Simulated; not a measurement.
## What each rung costs, and what it gives

Saddle point of C2H10AlNO, closed shell (C₂H₇AlO ([CH3][Al]([CH3])[OH]) + NH₃ → CH₆AlNO ([CH3][Al]([NH2])[OH]) + CH₄; bonds formed: C2–H5; dative contacts that become bonds: Al1–N6; bonds broken: Al1–C2, H5–N6), PBE0-D4/def2-TZVP structure:

Al1  (-0.436, 0.325, -0.149)
C2  (1.363, 0.078, 1.048)
C3  (-0.019, -0.192, -1.983)
O4  (-1.172, 1.811, 0.280)
H5  (0.141, -0.630, 1.266)
N6  (-1.120, -1.001, 1.028)
H7  (1.522, 0.278, 2.112)
H8  (1.659, 1.013, 0.549)
H9  (2.070, -0.688, 0.721)
H10  (0.458, -1.175, -2.035)
H11  (0.660, 0.518, -2.465)
H12  (-0.924, -0.237, -2.599)
H13  (-1.141, 2.596, -0.260)
H14  (-1.796, -0.735, 1.732)
H15  (-1.266, -1.962, 0.756)
(Å)

Barriers are electronic and count from the start structure reached by relaxing down the imaginary mode.

Basis: as named in each row; cores frozen in the correlated methods. B3LYP uses VWN-RPA correlation. Extrapolation: Hartree–Fock as exp(−7.88 √X), correlation as X^−2.97.

Times are rough, for one single point on 8 threads of a shared host (Arm Neoverse V2).

The estimate by CCSD(T) at an estimated basis limit (MP2 extrapolated from triple and quadruple zeta, plus CCSD(T) − MP2 in triple zeta) is 33.70 kcal/mol.

```json
{"method": "HF", "basis": "STO-3G", "time (s)": "under 1", "barrier (kcal/mol)": "60.20", "method less estimate": "26.50"}
{"method": "PBE-D4", "basis": "STO-3G", "time (s)": "under 1", "barrier (kcal/mol)": "30.02", "method less estimate": "-3.68"}
{"method": "SPW92", "basis": "def2-SVP", "time (s)": "under 1", "barrier (kcal/mol)": "23.00", "method less estimate": "-10.70"}
{"method": "B3LYP-D4", "basis": "6-31G", "time (s)": "under 1", "barrier (kcal/mol)": "37.60", "method less estimate": "3.90"}
{"method": "PBE-D4", "basis": "def2-SVP", "time (s)": "under 1", "barrier (kcal/mol)": "27.07", "method less estimate": "-6.63"}
{"method": "PBE0-D4", "basis": "def2-SVP", "time (s)": "under 1", "barrier (kcal/mol)": "30.92", "method less estimate": "-2.78"}
{"method": "SPW92", "basis": "def2-TZVPP", "time (s)": "1", "barrier (kcal/mol)": "23.25", "method less estimate": "-10.45"}
{"method": "PBE-D4", "basis": "def2-TZVPP", "time (s)": "2", "barrier (kcal/mol)": "27.11", "method less estimate": "-6.59"}
{"method": "BLYP-D4", "basis": "def2-TZVPP", "time (s)": "2", "barrier (kcal/mol)": "29.51", "method less estimate": "-4.19"}
{"method": "B3LYP-D4", "basis": "def2-TZVPP", "time (s)": "2", "barrier (kcal/mol)": "31.91", "method less estimate": "-1.79"}
{"method": "BHLYP-D4", "basis": "def2-TZVPP", "time (s)": "2", "barrier (kcal/mol)": "35.97", "method less estimate": "2.27"}
{"method": "PBE0-D4", "basis": "def2-TZVPP", "time (s)": "2", "barrier (kcal/mol)": "30.35", "method less estimate": "-3.35"}
{"method": "CAM-B3LYP-D4", "basis": "def2-TZVPP", "time (s)": "2", "barrier (kcal/mol)": "32.90", "method less estimate": "-0.80"}
{"method": "wB97M-V", "basis": "def2-SVP", "time (s)": "3", "barrier (kcal/mol)": "33.34", "method less estimate": "-0.36"}
{"method": "r2SCAN-D4", "basis": "def2-TZVPP", "time (s)": "3", "barrier (kcal/mol)": "28.85", "method less estimate": "-4.85"}
{"method": "r2SCAN0-D4", "basis": "def2-TZVPP", "time (s)": "3", "barrier (kcal/mol)": "31.34", "method less estimate": "-2.36"}
{"method": "B2PLYP", "basis": "def2-TZVPP", "time (s)": "4", "barrier (kcal/mol)": "32.97", "method less estimate": "-0.73"}
{"method": "PBE-QIDH", "basis": "def2-TZVPP", "time (s)": "4", "barrier (kcal/mol)": "32.79", "method less estimate": "-0.91"}
{"method": "wB97X-V", "basis": "def2-TZVPP", "time (s)": "5", "barrier (kcal/mol)": "33.37", "method less estimate": "-0.33"}
{"method": "CCSD(T)", "basis": "def2-SVP", "time (s)": "6", "barrier (kcal/mol)": "37.00", "method less estimate": "3.30"}
{"method": "RPA on PBE", "basis": "def2-TZVPP", "time (s)": "6", "barrier (kcal/mol)": "34.02", "method less estimate": "0.32"}
{"method": "wB97M-V", "basis": "def2-TZVPP", "time (s)": "6", "barrier (kcal/mol)": "33.13", "method less estimate": "-0.57"}
{"method": "B97M-V", "basis": "def2-TZVPP", "time (s)": "6", "barrier (kcal/mol)": "32.82", "method less estimate": "-0.88"}
{"method": "MP2", "basis": "def2-QZVPP", "time (s)": "20", "barrier (kcal/mol)": "32.24", "method less estimate": "-1.46"}
{"method": "CCSD(T)", "basis": "def2-TZVPP", "time (s)": "180", "barrier (kcal/mol)": "34.22", "method less estimate": "0.52"}
```

All methods are single points on the PBE0-D4 structures.

The T1 diagnostic stays at or below 0.011.

The step is the kind of exchange with an N–H group that builds nitride films in atomic layer and chemical vapour deposition.

Labels in which every atom is bracketed show which atoms are joined, not bond orders.
